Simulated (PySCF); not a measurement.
A geometry optimisation, step by step.

Compound: cyclopropylboronic acid, C3H7BO2.
Atom-mapped SMILES: `[OH:1][B:2]([OH:3])[CH:4]1[CH2:5][CH2:6]1` (hydrogens: H7 on O1; H8 on O3; H9 on C4; H10, H11 on C5; H12, H13 on C6)

Computed by this run: PBE0-D3(BJ)/def2-SVP geometry optimisation, gas phase (PySCF); density fitting, grid level 1; the optimiser is geomeTRIC in internal coordinates, started from a GFN2-xTB structure. The frame can shift and turn from step to step; on so coarse a grid that alone can change the energy by a few meV, and forces under 0.02 eV/Å are noise.

Step 0: E = -7983.2094 eV, largest atomic force 0.663 eV/Å
```
atom  x, y, z in Å  |  force x, y, z in eV/Å
O1      1.109    1.614   -0.191   -0.444   0.365   0.078
B2      1.182    0.266   -0.218   -0.233  -0.619   0.045
O3      2.406   -0.295   -0.450    0.264   0.323  -0.046
C4     -0.121   -0.584    0.016    0.323   0.309  -0.062
C5     -1.458   -0.090   -0.491    0.273  -0.037   0.373
C6     -1.190   -0.101    0.970    0.118  -0.033  -0.443
H7      1.950    2.045   -0.345    0.276   0.031  -0.049
H8      2.439   -1.249   -0.463   -0.180  -0.244   0.029
H9      0.000   -1.663   -0.013    0.028  -0.351  -0.016
H10    -1.475    0.865   -0.991    0.017   0.495  -0.251
H11    -2.141   -0.818   -0.903   -0.306  -0.369  -0.150
H12    -1.021    0.846    1.456    0.086   0.505   0.243
H13    -1.688   -0.834    1.587   -0.223  -0.376   0.248
```

Step 1: E = -7983.2412 eV, largest atomic force 0.318 eV/Å
```
atom  x, y, z in Å  |  force x, y, z in eV/Å
O1      1.060    1.607   -0.183    0.016   0.139  -0.003
B2      1.172    0.254   -0.216   -0.082  -0.307   0.012
O3      2.401   -0.297   -0.450    0.179   0.200  -0.030
C4     -0.109   -0.604    0.014    0.073  -0.017  -0.011
C5     -1.435   -0.082   -0.496   -0.075   0.027   0.016
C6     -1.168   -0.093    0.967   -0.070   0.036   0.009
H7      1.902    2.046   -0.336    0.044  -0.011  -0.007
H8      2.402   -1.257   -0.458   -0.086  -0.035   0.015
H9      0.001   -1.696   -0.014   -0.018   0.027   0.001
H10    -1.430    0.887   -1.005    0.017  -0.037  -0.002
H11    -2.141   -0.808   -0.909    0.001   0.010   0.036
H12    -0.979    0.869    1.454    0.008  -0.037  -0.001
H13    -1.685   -0.825    1.594   -0.006   0.006  -0.035
```

Step 2: E = -7983.2419 eV, largest atomic force 0.189 eV/Å
```
atom  x, y, z in Å  |  force x, y, z in eV/Å
O1      1.080    1.606   -0.187   -0.159   0.097   0.031
B2      1.169    0.248   -0.215    0.111   0.138  -0.021
O3      2.410   -0.276   -0.451    0.025  -0.179  -0.006
C4     -0.115   -0.607    0.015    0.046  -0.059  -0.007
C5     -1.443   -0.081   -0.494   -0.059   0.044  -0.048
C6     -1.176   -0.093    0.968   -0.032   0.053   0.063
H7      1.935    2.022   -0.342   -0.030  -0.057   0.005
H8      2.409   -1.237   -0.458    0.024  -0.023  -0.005
H9     -0.009   -1.700   -0.012   -0.009   0.057   0.002
H10    -1.432    0.886   -1.008    0.001  -0.083   0.031
H11    -2.154   -0.808   -0.902    0.054   0.050   0.035
H12    -0.982    0.868    1.459   -0.012  -0.086  -0.027
H13    -1.699   -0.826    1.591    0.040   0.048  -0.053
```

Step 3: E = -7983.2450 eV, largest atomic force 0.037 eV/Å
```
atom  x, y, z in Å  |  force x, y, z in eV/Å
O1      1.069    1.606   -0.185    0.004   0.000  -0.001
B2      1.174    0.249   -0.216   -0.013   0.010   0.002
O3      2.410   -0.290   -0.451   -0.008  -0.001   0.002
C4     -0.112   -0.605    0.015    0.008  -0.036  -0.002
C5     -1.439   -0.078   -0.494   -0.009   0.020  -0.006
C6     -1.172   -0.090    0.967   -0.002   0.027   0.007
H7      1.920    2.028   -0.340    0.002  -0.001   0.000
H8      2.399   -1.251   -0.457    0.002   0.000  -0.001
H9     -0.007   -1.696   -0.013   -0.007   0.003   0.001
H10    -1.427    0.886   -1.009    0.001  -0.013   0.001
H11    -2.150   -0.803   -0.900    0.013   0.004   0.007
H12    -0.977    0.867    1.459   -0.001  -0.015   0.001
H13    -1.696   -0.822    1.588    0.009   0.002  -0.013
```

Step 4: E = -7983.2452 eV, largest atomic force under 0.02 eV/Å
```
atom  x, y, z in Å  |  force x, y, z in eV/Å
O1      1.067    1.604   -0.185    0.002  -0.002   0.000
B2      1.172    0.246   -0.216    0.001  -0.004   0.000
O3      2.409   -0.292   -0.450   -0.001  -0.001   0.001
C4     -0.113   -0.608    0.014    0.011  -0.005  -0.003
C5     -1.438   -0.076   -0.494   -0.006   0.007   0.006
C6     -1.171   -0.088    0.967   -0.006   0.010  -0.004
H7      1.919    2.026   -0.339    0.001  -0.001   0.000
H8      2.398   -1.252   -0.456    0.000   0.001   0.000
H9     -0.011   -1.699   -0.013   -0.002   0.003   0.000
H10    -1.422    0.888   -1.010    0.001   0.000  -0.004
H11    -2.151   -0.798   -0.900   -0.002  -0.003   0.004
H12    -0.972    0.868    1.459    0.002  -0.001   0.005
H13    -1.696   -0.818    1.587   -0.003  -0.004  -0.004
```

**Question.** Summarise the path.

**Answer.** The energy falls by 0.82 kcal/mol from step 0 to step 4; nine tenths of that is first reached at step 2. It falls at every step. The largest force goes from 0.663 to under 0.02 eV/Å. Among the bonds C6–H12 changes most (a near tie, within 0.001 Å, with another), from 1.078 to 1.093 Å; the atoms move by 0.033 Å rms after alignment.

What follows is the cost of the whole optimisation. The run took 22 s of wall time on one thread, Intel Xeon Platinum 8488C (x86_64), shared host, and the process peaked at 0.50 GiB of memory.
